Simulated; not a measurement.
Charge is removed step by step from the 6s1/2 level of the lead ion Pb+, starting from [Hg] 6p1. Method: Dirac Kohn-Sham, PBE, spin-unpolarised, spherical densities, finite nucleus; open shells fill j = l - 1/2 first; Fermi nuclear charge, rms radius 5.5012 fm; computed with a radial shooting solver on a logarithmic mesh with Libxc functionals. At the starting occupation the eigenvalue is -18.829 eV. Estimate the energy to remove one whole electron from this level, the eigenvalue at the end, and how far E(n) bends from a straight line.

Answer. Delta-SCF 23.456 eV; final eigenvalue -28.197 eV; the deviation from the straight line is -1.171 eV at 0.5 electron removed, the largest on the grid computed. Slater's transition state (half an electron removed) gives 23.428 eV. Integrating minus the eigenvalue over the occupation (Janak's theorem) gives 23.456 eV. The mean slope of the eigenvalue, de/dn, is 9.37 eV per electron.

Time and hardware: 9 timed runs behind this took 0.16 to 0.17 s of wall time each (median 0.16 s), on one thread (processor not recorded).
